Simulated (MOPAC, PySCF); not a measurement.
[Ag(C2H4)(CH3)], neutral singlet in the gas phase. 

Z-matrix (Å, degrees):
```
Ag
C 1 2.0740
H 2 1.1021 1 111.27
H 2 1.1027 3 108.26 1 -121.66
H 2 1.1027 3 108.26 4 -116.68
C 1 2.3159 2 162.92 3 -89.76
C 6 1.3601 1 72.92 2 179.85
H 6 1.0952 7 121.48 1 93.89
H 7 1.0952 6 121.48 8 0.00
H 7 1.0952 9 116.63 6 172.65
H 6 1.0952 8 116.63 7 -172.65
```
Charge 0, spin multiplicity 1.

All levels are single points at this geometry (r2SCAN-D4/def2-SVP); Pople sets use spherical d functions. Orbital energies aren't observables, and empty levels follow the basis.

| level | HOMO (eV) | LUMO (eV) | gap (eV) | dipole (D) | vertical IE, Delta-SCF (eV) |
|---|---|---|---|---|---|
| TPSSh-D3(BJ)/def2-TZVP in PySCF | -5.28 | -1.85 | 3.43 | 4.16 | – |
| B3LYP/6-31G* (LANL2DZ on Ag) in PySCF | -5.46 | -1.45 | 4.01 | 4.29 | 7.82 |
| B3LYP/LANL2DZ in PySCF | -5.50 | -1.59 | 3.91 | 4.17 | – |
| M06-2X/6-31G* (LANL2DZ on Ag) in PySCF | -6.46 | -0.48 | 5.98 | 4.72 | – |
| PBE/6-31G* (LANL2DZ on Ag) in PySCF | -4.74 | -2.17 | 2.56 | 3.88 | 7.88 |
| SVWN5/6-31G* (LANL2DZ on Ag) in PySCF | -5.03 | -2.40 | 2.63 | 3.74 | 8.25 |
| HF/6-31G* (LANL2DZ on Ag) in PySCF | -7.60 | 1.58 | 9.18 | 5.66 | 6.16 |
| PM6 in MOPAC | -8.36 | -1.61 | 6.75 | 4.10 | – |
| PM7 in MOPAC | -8.31 | -0.15 | 8.15 | 4.88 | – |
